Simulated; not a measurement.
All-electron atom: the einsteinium ion Es+ in [Rn] 5f11 7s1. Calculated with a radial shooting solver on a logarithmic mesh with Libxc functionals: Dirac Kohn-Sham, Slater X-alpha with alpha = 0.667, spin-unpolarised, spherical densities, finite nucleus; open shells fill j = l - 1/2 first; Fermi nuclear charge, rms radius 5.85 fm (estimated from 0.836 A^(1/3) + 0.57 fm).

Radial electron density D(r) = 4 pi r^2 rho(r):

| r (bohr) | D(r) (e/bohr) |
|---|---|
| 0.0007001 | 22.08 |
| 0.0008216 | 27.03 |
| 0.0009641 | 32.93 |
| 0.001122 | 39.50 |
| 0.001317 | 47.54 |
| 0.001546 | 56.81 |
| 0.001814 | 67.33 |
| 0.002129 | 79.03 |
| 0.002498 | 91.74 |
| 0.002931 | 105.1 |
| 0.00344 | 118.7 |
| 0.004037 | 131.8 |
| 0.0047 | 142.9 |
| 0.005515 | 152.4 |
| 0.006472 | 158.6 |
| 0.007595 | 160.8 |
| 0.008913 | 158.9 |
| 0.01046 | 153.6 |
| 0.01227 | 146.7 |
| 0.0144 | 140.9 |
| 0.0169 | 139.5 |
| 0.01968 | 144.4 |
| 0.02309 | 156.5 |
| 0.0271 | 173.1 |
| 0.0318 | 188.2 |
| 0.03732 | 195.0 |
| 0.04379 | 189.7 |
| 0.05139 | 175.3 |
| 0.06031 | 161.7 |
| 0.07077 | 160.2 |
| 0.08239 | 172.4 |
| 0.09669 | 188.9 |
| 0.1135 | 190.8 |
| 0.1332 | 169.9 |
| 0.1563 | 139.8 |
| 0.1834 | 124.6 |
| 0.2152 | 132.1 |
| 0.2525 | 143.3 |
| 0.2963 | 133.7 |
| 0.345 | 103.9 |
| 0.4048 | 70.85 |
| 0.4751 | 53.65 |
| 0.5575 | 50.10 |
| 0.6542 | 47.72 |
| 0.7678 | 40.44 |
| 0.901 | 30.97 |
| 1.057 | 23.05 |
| 1.241 | 17.20 |
| 1.444 | 12.61 |
| 1.695 | 8.378 |
| 1.989 | 5.000 |
| 2.334 | 2.724 |
| 2.739 | 1.431 |
| 3.215 | 0.7770 |
| 3.772 | 0.4415 |
| 4.427 | 0.2427 |
| 5.195 | 0.1163 |
| 6.048 | 0.04736 |
| 7.097 | 0.01410 |
| 8.329 | 0.003055 |
| 9.774 | 0.0004593 |

D(r) has 4 maxima, at r = 0.00766, 0.0376, 0.106, 0.259 bohr, and minima at 0.0162, 0.0664, 0.186 bohr, inside which lie 2.11, 10.79, 30.26 electrons.

The calculation behind this took 0.22 s on one thread (processor not recorded).
